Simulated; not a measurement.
Reactions of ClFH4O2Si2, SMILES `O[Si](O)(F)[SiH2]Cl`.

Isolated molecules relaxed with PBE0-D4/def2-TZVP; ΔE leaves out vibrations. CBS: MP2 limit from def2 TZ/QZ plus the TZ coupled-cluster correction, frozen cores. This one scheme is used for every species, atoms too. DFT in def2-TZVPP. No spin–orbit coupling; open shells (•) take unrestricted orbitals. Spin–orbit coupling would lower the free atoms: a little for Cl. Bonds to Ge, Se are less sure, by a few kJ/mol each and by 10 to 20 or more in all where they break to atoms, as the def2 sets lack core-valence functions. Scalar relativity is left out up to krypton. Each species was taken in one conformer, which may not be the lowest.

| reaction | B2PLYP (kJ/mol) | PBE-D4 (kJ/mol) | ωB97X-V (kJ/mol) |
| --- | --- | --- | --- |
| `O[Si](O)(F)[SiH2]Cl` → Cl• + `O[Si](O)(F)[SiH2]`• | 437 | 447 | 456 |
| `O[Si](O)(F)[SiH2]Cl` + H₂Se → `O[Si](O)(F)[SeH]` + `[SiH3]Cl` | -70 | -58 | -66 |
| `O[Si](O)(F)[SiH2]Cl` + `CN[SiH3]` → `[SiH3]NC[SiH2]Cl` + `O[SiH](O)F` | -10 | 4 | -5 |
| `O[Si](O)(F)[SiH2]Cl` + `CNC(C)C` → `CC(C)N(C)[SiH2]Cl` + `O[SiH](O)F` | -80 | -62 | -77 |
| `O[Si](O)(F)[SiH2]Cl` + `[SiH3]N[SiH2]Cl` → `[SiH3]N([SiH2]Cl)[SiH2]Cl` + `O[SiH](O)F` | -70 | -54 | -70 |
| `O[Si](O)(F)[SiH2]Cl` + `N[Si](Cl)(Cl)Cl` → `Cl[SiH2]N[Si](Cl)(Cl)Cl` + `O[SiH](O)F` | -81 | -60 | -76 |
| `O[Si](O)(F)[SiH2]Cl` + `CO[SiH2][S][GeH3]` → `CO[SiH2][Si](O)(O)F` + `Cl[SiH2][S][GeH3]` | 10 | 12 | 12 |
| `O[Si](O)(F)[SiH2]Cl` → `O[SiH](O)F` + `[SiH]Cl` | 171 | 191 | 195 |
| `O[Si](O)(F)[SiH2]Cl` + H–F → `O[Si](O)(F)F` + `[SiH3]Cl` | -174 | -138 | -164 |
| `O[Si](O)(F)[SiH2]Cl` + H₂ → `O[SiH](F)[SiH2]Cl` + H₂O | 101 | 95 | 101 |

Problem. Give the CCSD(T)/CBS values in the same order. (Estimate.)

Solution. Computed: 455, -72, -10, -83, -78, -83, 11, 181, -165, 100 kJ/mol.

Largest T1 diagnostic: 0.014, for `O[Si](O)(F)[SiH2]`•.

Wall times of runs on species here (2 to 19 atoms): PBE-D4/def2-TZVPP single point (23 runs), 0.1 to 8 s each on 2 to 4 threads, plus one NVIDIA H100 GPU for 5 of the runs; PBE0-D4/def2-TZVP vibrational analysis (18 runs), 0.15 s to 4.7 min each on 2 to 4 threads. They ran on various AMD EPYC and Arm Neoverse processors (where recorded). Some hosts and some GPUs were shared with other jobs. The program was a development build.
